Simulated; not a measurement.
The numbers below are computed, except where a source is named.
All-electron atom: the actinium ion Ac48+ in [Kr] 4d5. Code: a radial shooting solver on a logarithmic mesh with Libxc functionals. Model: Dirac Kohn-Sham, PBE, spin-unpolarised, spherical densities, finite nucleus; open shells are shared between the two j in proportion to 2j + 1; Fermi nuclear charge, rms radius 5.6697 fm.

Normalised radial functions P(r) = r R(r) (large component), r in bohr:

| r | 4d3/2 |
|---|---|
| 0.00116 | 0.0002 |
| 0.001463 | 0.0004 |
| 0.00186 | 0.0006 |
| 0.002365 | 0.0010 |
| 0.003006 | 0.0018 |
| 0.003821 | 0.0031 |
| 0.004858 | 0.0055 |
| 0.006176 | 0.0098 |
| 0.007851 | 0.0173 |
| 0.009901 | 0.0301 |
| 0.01259 | 0.0530 |
| 0.016 | 0.0921 |
| 0.02034 | 0.1571 |
| 0.02586 | 0.2607 |
| 0.03287 | 0.4165 |
| 0.04179 | 0.6320 |
| 0.05312 | 0.8946 |
| 0.067 | 1.1433 |
| 0.08517 | 1.2877 |
| 0.1083 | 1.1616 |
| 0.1376 | 0.6289 |
| 0.175 | -0.2915 |
| 0.2224 | -1.3135 |
| 0.2828 | -1.9591 |
| 0.3595 | -1.8881 |
| 0.4533 | -1.2687 |
| 0.5763 | -0.5606 |
| 0.7326 | -0.1516 |
| 0.9314 | -0.0223 |

4d3/2: eigenvalue -2660.1 eV, 1 radial node at r = 0.163 bohr, <r> = 0.320 bohr, 90 % of the charge inside 0.467 bohr.

Cost: the calculation behind this needed 0.07 s (wall time) on one thread (processor not recorded).
